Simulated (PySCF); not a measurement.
PySCF was given this input:
```python
from pyscf import gto, scf, dft

mol = gto.M(
    atom='''
O     1.133773    0.124352   -0.367819
B    -0.033603   -0.521886   -0.205730
O    -1.127958   -0.034047    0.403417
H     1.228246    1.025262   -0.026177
H    -1.106748    0.861732    0.770041
''',
    basis='6-311g**',
    charge=0,
    spin=1,
    verbose=4,
)

mf = dft.UKS(mol)
mf.xc = 'm06l'
mf.kernel()
mf.analyze()
```

Problem. What does this run give for the <S^2>, number of basis functions?

Solution. 
The <S^2> comes out as 0.754 and the number of basis functions is 66.

These values belong to the state on which the SCF converged, which isn't shown to be the lowest.
